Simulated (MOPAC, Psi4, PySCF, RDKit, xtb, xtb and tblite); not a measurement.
Two geometries of SMILES B/C=C\Cl (C2H4BCl), relaxed at GFN2-xTB with one dihedral held; other torsions can differ between them too.

Structure A

```
8

B      1.3498    -0.1724     0.1319
C     -0.1569    -0.4986     0.1278
C     -0.7349    -1.6542     0.4718
Cl     0.1144    -3.0458     0.9830
H      1.7284     0.7757    -0.4368
H      2.1082    -0.8599     0.6938
H     -0.8592     0.2613    -0.1983
H     -1.8040    -1.8213     0.4366
```

Structure B

```
8

B     -1.3157    -0.1740     0.1211
C      0.1900    -0.5318     0.1240
C      1.0224    -0.5332     1.1547
Cl     0.4976    -0.1434     2.7528
H     -1.6555     0.8539    -0.3200
H     -2.1044    -0.9108     0.5684
H      0.6392    -0.7480    -0.8408
H      2.0775    -0.7545     1.1053
```

Task: Which is lower in energy at the level DF-MP2 (frozen core)/cc-pVTZ // GFN2-xTB (Psi4 1.11), and by how much?

Result: A is lower, by 4.59 kcal/mol (dihedral H5–B1–C2–C3: 165° in A, 105° in B).

E(B) − E(A) in kcal/mol at the other levels, on the same two geometries: GFN2-xTB (xtb and tblite) 1.71; B3LYP/def2-TZVP // GFN2-xTB (Psi4) 4.36; B3LYP-D3(BJ)/def2-TZVP // GFN2-xTB (Psi4) 4.40; PBE/def2-TZVP // GFN2-xTB (Psi4) 4.81; PBE-D3(BJ)/def2-TZVP // GFN2-xTB (Psi4) 4.83; HF/cc-pVTZ // GFN2-xTB (Psi4) 3.26; UFF // GFN2-xTB (RDKit) 7.82; AM1, restricted, heats of formation // GFN2-xTB (MOPAC) -0.55; PM3, restricted, heats of formation // GFN2-xTB (MOPAC) -0.59; GFN1-xTB // GFN2-xTB (xtb) 3.16; restricted B3LYP/6-31G*, spherical d // GFN2-xTB (PySCF) 4.75; restricted MP2 (frozen core)/3-21G // GFN2-xTB (PySCF) 3.23; restricted MP2 (frozen core)/6-31G*, spherical d // GFN2-xTB (PySCF) 4.53; restricted B3LYP/LANL2DZ, with its core potentials past Ne // GFN2-xTB (PySCF) 4.41.
